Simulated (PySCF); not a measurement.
Point-charge models of `CO[SiH2]NC1CC1` against its computed dipole.

Coordinates (GFN2-xTB, Å) and charges (e) from the PBE0/pcSseg-1 density (PySCF):

```
atom       x       y       z  Mulliken      IAO  Hirshfeld  ESP-fitted
  C1   3.030   0.510   0.536   -0.0059  -0.1967    -0.0344     -0.0281
  O2   2.355  -0.693   0.737   -0.6376  -0.6384    -0.2298     -0.4150
 Si3   0.972  -1.205   0.061   +0.9356  +1.1209    +0.4138     +0.6691
  N4  -0.291  -0.099   0.453   -0.6510  -0.6959    -0.2404     -0.5391
  C5  -1.643  -0.243   0.024   -0.0705  -0.0301    +0.0021     +0.0355
  C6  -2.410   0.987  -0.359   -0.1999  -0.3014    -0.0960     -0.3673
  C7  -1.968   0.018  -1.414   -0.1987  -0.2981    -0.0929     -0.2740
  H8   3.447   0.553  -0.473   +0.0979  +0.1298    +0.0410     +0.0735
  H9   3.845   0.567   1.260   +0.1156  +0.1507    +0.0471     +0.0796
 H10   2.366   1.367   0.675   +0.0910  +0.1270    +0.0383     +0.0512
 H11   1.013  -1.241  -1.402   -0.1557  -0.1788    -0.0907     -0.1271
 H12   0.926  -2.527   0.679   -0.1499  -0.1748    -0.0943     -0.1576
 H13  -0.231   0.358   1.354   +0.1971  +0.2567    +0.1133     +0.3034
 H14  -2.203  -1.039   0.514   +0.1190  +0.1243    +0.0370     +0.1039
 H15  -1.892   1.932  -0.300   +0.1251  +0.1522    +0.0456     +0.1572
 H16  -3.459   1.044  -0.110   +0.1250  +0.1481    +0.0464     +0.1538
 H17  -2.710  -0.600  -1.896   +0.1276  +0.1491    +0.0476     +0.1358
 H18  -1.156   0.317  -2.057   +0.1353  +0.1554    +0.0463     +0.1453
```

Q: Compute μ = Σ q r for each scheme (1 e·Å = 4.803 D) and compare with the dipole of the full density.

A: The full density gives (-0.73, 1.35, 0.07) D, 1.54 D in size; dipole vectors point from the negative to the positive end.

```tsv
scheme	μx	μy	μz	size (D)	share of the full size (%)	angle to the full dipole (°)
Mulliken	-1.01	1.41	-1.57	2.34	152	45
IAO	-0.86	0.62	-0.96	1.43	93	50
Hirshfeld	-0.32	0.71	-0.04	0.78	50	7
ESP-fitted	-0.71	1.37	0.05	1.54	101	1
```

Q: Which set comes closest?

A: Length of the difference vector: ESP-fitted 0.04 D, Hirshfeld 0.77 D, IAO 1.27 D, Mulliken 1.66 D. Closest: ESP-fitted. 

Q: What is left for the Hirshfeld atoms' own dipoles?

A: The shares of the density sum to the whole, so what Σ q r misses lies in dipoles about the nuclei. The atomic dipoles sum to (-0.73, 1.35, 0.07) − (-0.32, 0.71, -0.04) = (-0.41, 0.64, 0.11) D, 0.77 D in size.

Q: With the origin at the mean of the coordinates, (0.000, 0.000, -0.095) Å, which are the largest single terms, by size, of the Hirshfeld dipole along the direction of the full one?

A: Si3 -3.01, O2 +1.87, H12 +1.19, C6 -0.92, H11 +0.71 D; all 18 atoms together +0.77 D. The single terms depend on the origin, their sum doesn't.

Q: Give the size of the full dipole in other units.

A: 1.54 D = 0.604 au = 0.320 e·Å = 5.12 × 10⁻³⁰ C·m.

One conformer (not necessarily the lowest) at the GFN2-xTB geometry, without solvent, vibrations or thermal averaging.

The values belong to the conformer `[CH3:1][O:2][SiH2:3][NH:4][CH:5]1[CH2:6][CH2:7]1`: C1–O2–Si3–N4 -60°, O2–Si3–N4–C5 180°, Si3–N4–C5–C6 -142°.

Timing: the PBE0/pcSseg-1 NMR shielding run behind this (18 atoms in its input) took 53 s on one thread of Arm Neoverse N1, with a peak memory of 0.82 GiB. The host was shared with other jobs, which can slow a run.
